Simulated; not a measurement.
Results of a calculation; reference values are marked as such.
Species: Ac III. Configuration: [Rn] 7s1.

Level of theory: scalar-relativistic Kohn-Sham, SOGGA, spin-polarised, spherical densities, finite nucleus; open shells are filled with parallel spins first; Fermi nuclear charge, rms radius 5.6697 fm (a radial shooting solver on a logarithmic mesh with Libxc functionals).

Energy parts (eV):
| part | energy |
|---|---|
| total | -698890.21 |
| kinetic | 810331.64 |
| electron-nucleus | -1758238.22 |
| Hartree | 260912.20 |
| exchange-correlation | -11895.84 |

Orbitals (lengths in bohr, moments of r in powers of bohr; <r^-3> diverges for s and p1/2):
| orbital | occ. | eigenvalue (eV) | <r^-3> | <r^4> |
|---|---|---|---|---|
| 1s up | 1 | -106968.5 | - | 2.336e-07 |
| 1s down | 1 | -106968.5 | - | 2.336e-07 |
| 2s up | 1 | -19761.61 | - | 0.00003250 |
| 2s down | 1 | -19761.60 | - | 0.00003250 |
| 2p up | 3 | -16610.20 | 41290 | 0.00002865 |
| 2p down | 3 | -16610.20 | 41290 | 0.00002865 |
| 3s up | 1 | -4938.642 | - | 0.001151 |
| 3s down | 1 | -4938.636 | - | 0.001151 |
| 3p up | 3 | -4055.572 | 9884 | 0.001340 |
| 3p down | 3 | -4055.566 | 9884 | 0.001340 |
| 3d up | 5 | -3247.066 | 1131 | 0.001032 |
| 3d down | 5 | -3247.060 | 1131 | 0.001032 |
| 4s up | 1 | -1237.309 | - | 0.02376 |
| 4s down | 1 | -1237.301 | - | 0.02376 |
| 4p up | 3 | -948.2858 | 2550 | 0.03256 |
| 4p down | 3 | -948.2764 | 2550 | 0.03256 |
| 4d up | 5 | -643.2249 | 263.8 | 0.04160 |
| 4d down | 5 | -643.2145 | 263.8 | 0.04160 |
| 4f up | 7 | -314.9388 | 57.68 | 0.05186 |
| 4f down | 7 | -314.9280 | 57.69 | 0.05186 |
| 5s up | 1 | -276.5152 | - | 0.4575 |
| 5s down | 1 | -276.4962 | - | 0.4574 |
| 5p up | 3 | -189.1855 | 572.1 | 0.7584 |
| 5p down | 3 | -189.1611 | 572.2 | 0.7582 |
| 5d up | 5 | -94.2038 | 46.62 | 1.685 |
| 5d down | 5 | -94.1649 | 46.64 | 1.683 |
| 6s up | 1 | -54.5327 | - | 11.51 |
| 6s down | 1 | -54.4460 | - | 11.38 |
| 6p up | 3 | -33.8740 | 91.37 | 26.61 |
| 6p down | 3 | -33.6775 | 92.66 | 25.67 |
| 7s up | 1 | -14.9445 | - | 318.3 |
| 7s down | 0 | -13.9589 | - | 303.5 |

The highest occupied level is 7s up at -14.944 eV. Spin moment in Bohr magnetons: 1. Summed over all electrons, <r^2> = 67.68 bohr^2, which gives a Langevin (diamagnetic) susceptibility term of -53.6 x 10^-6 cm^3/mol. The electron density at the nucleus is 5.302e+06 e/bohr^3 (large components only). For comparison, the ionisation energy in NIST's Atomic Spectra Database is 17.44 eV (semi-empirical). In exact Kohn-Sham theory the highest level is minus the ionisation energy, but local and semilocal functionals leave it too shallow, through self-interaction and a potential that decays too fast; potentials with the right tail come closer. The density falls to 0.001 e/bohr^3 at r = 4.52 bohr.

Beside tabulated values, note that scalar-relativistic runs lack spin-orbit coupling.

Timing: the calculation behind this took 2.1 s on one thread (processor not recorded).
